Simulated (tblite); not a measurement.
Parent: `[CH3:1][O:2]/[C:3]([C:4]#[N:5])=[CH:6]/[SiH2:7][CH3:8]` with C1–O2–C3–C4 180°, C3–C6–Si7–C8 169°, C5H9NOSi.

The geometries are computed with GFN2-xTB (gas phase). One conformer each, not checked by frequencies here.

```
coordinate of the parent    value
                   C1–O2  1.406 Å
                   O2–C3  1.363 Å
                   C3–C4  1.423 Å
                   C4≡N5  1.145 Å
                   C3=C6  1.340 Å
                  C6–Si7  1.882 Å
                  Si7–C8  1.898 Å
                C1–O2–C3   117.6°
                O2–C3–C4   112.1°
                O2–C3–C6   128.4°
                C4–C3–C6   119.5°
                C3–C4–N5   178.8°
               C3–C6–Si7   123.6°
               C6–Si7–C8   105.7°
```

Q: How does the shared frame change in `[CH3:1][SiH2:2]/[CH:3]=[C:4](\[C:5]#[N:6])[S:7][CH3:8]` with C1–Si2–C3–C4 75°, C3–C4–S7–C8 -177°, C5H9NSSi? Atoms pair as C3 = C4, C4 = C5, N5 = N6, C6 = C3, Si7 = Si2, C8 = C1 (parent first).

A: 
```tsv
parent	relative	value in the relative	change
C3–C4	C4–C5	1.406 Å	-0.017
C4≡N5	C5≡N6	1.148 Å	+0.003
C3=C6	C4=C3	1.340 Å	0.000
C6–Si7	C3–Si2	1.887 Å	+0.005
Si7–C8	Si2–C1	1.898 Å	0.000
C4–C3–C6	C5–C4–C3	122.0°	+2.5
C3–C4–N5	C4–C5–N6	178.6°	-0.2
C3–C6–Si7	C4–C3–Si2	124.1°	+0.5
C6–Si7–C8	C3–Si2–C1	108.2°	+2.5
```

Of the parent's bonds, C3–C4 changes most (-0.017 Å). Bonds of the relative outside the shared frame: C4–S7 1.778, S7–C8 1.817 Å. Point group C1 → C1.

Q: How does the shared frame change in `[CH3:1][SiH2:2]/[CH:3]=[C:4](\[C:5]#[N:6])[O:7][SiH3:8]` with C1–Si2–C3–C4 -70°, C3–C4–O7–Si8 177°, C4H9NOSi2? Atoms pair as O2 = O7, C3 = C4, C4 = C5, N5 = N6, C6 = C3, Si7 = Si2, C8 = C1 (parent first).

A: 
```csv
parent,relative,value in the relative,change
O2–C3,O7–C4,1.352 Å,-0.011
C3–C4,C4–C5,1.419 Å,-0.004
C4≡N5,C5≡N6,1.147 Å,+0.002
C3=C6,C4=C3,1.339 Å,-0.001
C6–Si7,C3–Si2,1.885 Å,+0.003
Si7–C8,Si2–C1,1.898 Å,0.000
O2–C3–C4,O7–C4–C5,117.6°,+5.5
O2–C3–C6,O7–C4–C3,122.1°,-6.3
C4–C3–C6,C5–C4–C3,120.3°,+0.8
C3–C4–N5,C4–C5–N6,179.3°,+0.5
C3–C6–Si7,C4–C3–Si2,124.4°,+0.8
C6–Si7–C8,C3–Si2–C1,109.2°,+3.5
```

Of the parent's bonds, O2–C3 changes most (-0.011 Å). Bonds of the relative outside the shared frame: O7–Si8 1.634 Å. Point group C1 → C1.

Q: How does the shared frame change in `[CH3:1][O:2]/[C:3]([C:4]#[N:5])=[CH:6]/[O:7][SiH2:8][CH3:9]` with C1–O2–C3–C4 2°, C3–C6–O7–Si8 1°, C6–O7–Si8–C9 179°, C5H9NO2Si? Atoms pair as C1 = C1, O2 = O2, C3 = C3, C4 = C4, N5 = N5, C6 = C6 (parent first).

A: 
```json
{"parent": "C1–O2", "relative": "C1–O2", "value in the relative": "1.410 Å", "change": "+0.004"}
{"parent": "O2–C3", "relative": "O2–C3", "value in the relative": "1.379 Å", "change": "+0.016"}
{"parent": "C3–C4", "relative": "C3–C4", "value in the relative": "1.410 Å", "change": "-0.013"}
{"parent": "C4≡N5", "relative": "C4≡N5", "value in the relative": "1.149 Å", "change": "+0.004"}
{"parent": "C3=C6", "relative": "C3=C6", "value in the relative": "1.348 Å", "change": "+0.008"}
{"parent": "C1–O2–C3", "relative": "C1–O2–C3", "value in the relative": "116.3°", "change": "-1.3"}
{"parent": "O2–C3–C4", "relative": "O2–C3–C4", "value in the relative": "119.3°", "change": "+7.2"}
{"parent": "O2–C3–C6", "relative": "O2–C3–C6", "value in the relative": "117.6°", "change": "-10.8"}
{"parent": "C4–C3–C6", "relative": "C4–C3–C6", "value in the relative": "123.2°", "change": "+3.7"}
{"parent": "C3–C4–N5", "relative": "C3–C4–N5", "value in the relative": "177.9°", "change": "-0.9"}
```

Of the parent's bonds, O2–C3 changes most (+0.016 Å). Bonds of the relative outside the shared frame: C6–O7 1.325, O7–Si8 1.644, Si8–C9 1.890 Å.

Q: How does the shared frame change in `[CH3:1][O:2]/[C:3]([C:4]#[N:5])=[CH:6]/[Si@@H:7]([CH3:8])[NH2:9]` with C1–O2–C3–C4 0°, C3–C6–Si7–C8 -174°, C6–Si7–N9–H 58° and -164°, C5H10N2OSi? Atoms pair as C1 = C1, O2 = O2, C3 = C3, C4 = C4, N5 = N5, C6 = C6, Si7 = Si7, C8 = C8 (parent first).

A: 
```tsv
parent	relative	value in the relative	change
C1–O2	C1–O2	1.409 Å	+0.003
O2–C3	O2–C3	1.366 Å	+0.003
C3–C4	C3–C4	1.418 Å	-0.005
C4≡N5	C4≡N5	1.148 Å	+0.003
C3=C6	C3=C6	1.340 Å	0.000
C6–Si7	C6–Si7	1.883 Å	+0.001
Si7–C8	Si7–C8	1.893 Å	-0.005
C1–O2–C3	C1–O2–C3	117.1°	-0.5
O2–C3–C4	O2–C3–C4	119.0°	+6.9
O2–C3–C6	O2–C3–C6	121.7°	-6.7
C4–C3–C6	C4–C3–C6	119.3°	-0.2
C3–C4–N5	C3–C4–N5	179.1°	+0.3
C3–C6–Si7	C3–C6–Si7	123.8°	+0.2
C6–Si7–C8	C6–Si7–C8	108.9°	+3.2
```

Of the parent's bonds, C3–C4 and Si7–C8 change most and about equally (-0.005 Å). Bonds of the relative outside the shared frame: Si7–N9 1.724 Å. Point group C1 → C1.

Cost: 5 timed runs behind this (GFN2-xTB geometry optimisation; inputs of 17 to 19 atoms) needed 0.9 to 2.1 s of wall time each (median 1.1 s), on one thread of Arm Neoverse N1. The hosts were shared with other jobs, which can slow a run.
